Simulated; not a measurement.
Ligand exchange: InH2(CH3) + C4H11N → InH2(NH2) + C5H12

Species: InH2(CH3), singlet; C4H11N (butylamine) `CCCCN`, singlet; InH2(NH2), singlet; C5H12 (pentane) `CCCCC`, singlet. The partners trade CH3 for NH2: In–CH3 and C–NH2 bonds give way to In–NH2 and C–CH3.

Shapes, held fixed at every level: PBE0-D4/def2-TZVP. Flexible molecules stand in one conformer, not always the lowest. Programs: an electronic-structure code. Electronic energies: no zero-point or thermal term.

Task: Estimate ΔE of this reaction.

Result: The highest level, CCSD(T)/def2-TZVPP, gives ΔE = -72.8 kJ/mol; the levels span -75.8 to -71.1. The column of differences is taken from that level and isn't an error. No measured value is set beside it here. For atoms past krypton def2 sets carry core potentials with scalar relativity. Correlated rows may include outer-core shells of In, which these sets cover unevenly.

```json
{"level": "HF/def2-TZVPP", "kind": "Hartree–Fock", "ΔE (kJ/mol)": "-72.6", "less CCSD(T)/def2-TZVPP": "+0.2"}
{"level": "r2SCAN-D4/def2-TZVPP", "kind": "meta-GGA", "ΔE (kJ/mol)": "-74.9", "less CCSD(T)/def2-TZVPP": "-2.1"}
{"level": "B3LYP-D4/def2-TZVPP", "kind": "global hybrid", "ΔE (kJ/mol)": "-72.7", "less CCSD(T)/def2-TZVPP": "+0.1"}
{"level": "wB97M-V/def2-TZVPP", "kind": "range-separated hybrid", "ΔE (kJ/mol)": "-71.1", "less CCSD(T)/def2-TZVPP": "+1.7"}
{"level": "B2PLYP/def2-TZVPP", "kind": "double hybrid", "ΔE (kJ/mol)": "-75.8", "less CCSD(T)/def2-TZVPP": "-3.0"}
{"level": "MP2/def2-TZVPP", "kind": "perturbation theory", "ΔE (kJ/mol)": "-75.4", "less CCSD(T)/def2-TZVPP": "-2.6"}
{"level": "CCSD(T)/def2-TZVPP", "kind": "coupled cluster or CI", "ΔE (kJ/mol)": "-72.8", "less CCSD(T)/def2-TZVPP": "0.0"}
```

Timing: 21 timed runs behind this (inputs of 6 to 17 atoms) needed 1.9 s to 4.1 min of wall time each (median 6 s), on 2 to 4 threads of AMD EPYC 7R13 or Intel Xeon 6975P-C (where recorded), plus one NVIDIA H100 GPU for 5 of the runs. Some hosts and some GPUs were shared, and the program was a development build.
